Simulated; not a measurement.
Compare A (`C[SiH2]BBr`) with its isomer B (`BC([SiH3])Br`).

Calculated with an electronic-structure code (gas phase, PBE0-D4/def2-TZVP geometries, no zero-point term in ΔE). CCSD(T)/CBS adds triple-zeta CCSD(T) − MP2 to the extrapolated MP2 energy (def2 sets, frozen cores). DFT in def2-TZVPP. B3LYP here is the variant with VWN-RPA as its local correlation; programs differ in this. For Br outer-core shells are correlated without core-valence functions, which leaves a few kJ/mol of doubt a bond. Scalar relativity is left out up to krypton. Each species was taken in one conformer, which may not be the lowest.

Task: Which isomer does CCSD(T)/CBS put lower? Give the gap. (Best estimate.)

Result: The calculation gave: A, by 28.0 kcal/mol.

Task: Give E(B) − E(A) in kcal/mol with PBE-D4, PBE0-D4, B2PLYP, HF/def2-TZVPP, B3LYP-D4, MP2/def2-TZVPP, B3LYP. (Best estimate.)

Result: Computed: PBE-D4 29.0, PBE0-D4 29.1, B2PLYP 27.7, HF/def2-TZVPP 27.5, B3LYP-D4 27.2, MP2/def2-TZVPP 27.1, B3LYP 28.0. None reverses the order clearly.

Largest T1 diagnostic: 0.011.

The D4 term adds −0.8 kcal/mol with B3LYP and −0.4 kcal/mol with PBE0; it sums over pairs of atoms, weighted by their polarisabilities, and B3LYP, whose exchange is more repulsive, gets the larger term.

Wall times of runs on species here (10 atoms): PBE-D4/def2-TZVPP single point (2 runs), 2 to 2.6 s each; PBE0-D4/def2-TZVPP single point (2 runs), 2.5 to 3.2 s each; PBE0-D4/def2-TZVP relaxation (2 runs), 27 s each; CCSD(T)/def2-TZVPP single point (2 runs), 68 s to 2.1 min each. They ran on 4 threads of Arm Neoverse V1 or Intel Xeon at 2.6 GHz. The hosts were shared, and the program was a development build.
